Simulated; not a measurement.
Reaction (ligand exchange at the Al–C bond): `[OH][Al]([F])[CH2]Cl` + NH₃ → `[NH2][Al]([OH])[F]` + `CCl`

Computed with an electronic-structure code on PBE0-D4/def2-TZVP structures; ΔE is electronic, products minus reactants. CBS: MP2 limit from def2 TZ/QZ plus the TZ coupled-cluster correction, frozen cores. This one scheme is used for every species. DFT in def2-TZVPP. One conformer a species, not always the lowest. Close contacts that the SMILES don't draw, and that count in the energies: Cl···Al 2.59 Å in `[OH][Al]([F])[CH2]Cl`.

```csv
level,ΔE (kJ/mol)
PBE0-D4,-82.4
BHLYP-D4,-93.2
BHLYP,-97.2
MP2/def2-SVP,-87.5
CCSD(T)/def2-TZVPP,-86.7
HF/def2-QZVPP,-105.7
SCS-MP2/def2-QZVPP,-93.5
MP2/CBS(def2),-90.7
```

**Question.** What does CCSD(T)/CBS give? (Best estimate.)

**Answer.** The program gave: -87.8 kJ/mol. The listed levels differ from it by 5.4, -5.4, -9.4, 0.3, 1.1, -17.9, -5.7, -2.9 kJ/mol.

Largest T1 diagnostic among the species: 0.012.

From BLYP to BHLYP (50 % exact exchange), in def2-TZVPP and without D4, ΔE moves by −8.8 kJ/mol. Leaving LDA and LC-ωPBE aside and taking each functional with its dispersion term where it has one, the values, not all of them listed here, spread over 16.1 kJ/mol, from BHLYP-D4 to PBE-D4. At CCSD(T), def2-SVP lies +4.3 kJ/mol from the extrapolated value and def2-TZVPP +1.1 kJ/mol.

CCSD(T)/CBS has its own doubt, a few kJ/mol and more with outer-core shells, so smaller differences from it don't rank the levels.

Wall-clock times of runs on species here (4 to 8 atoms): CCSD(T)/def2-SVP single point (4 runs), 0.45 to 4.9 s each; BHLYP-D4/def2-TZVPP single point (4 runs), 0.97 to 4.6 s each; CCSD(T)/def2-TZVPP single point (4 runs), 1.6 s to 2.5 min each; PBE0-D4/def2-TZVP vibrational analysis (4 runs), 7.5 s to 2.7 min each. They ran on 2 threads of AMD EPYC 7R13 or Arm Neoverse V2 (where recorded). Some hosts were shared, and the program was a development build.
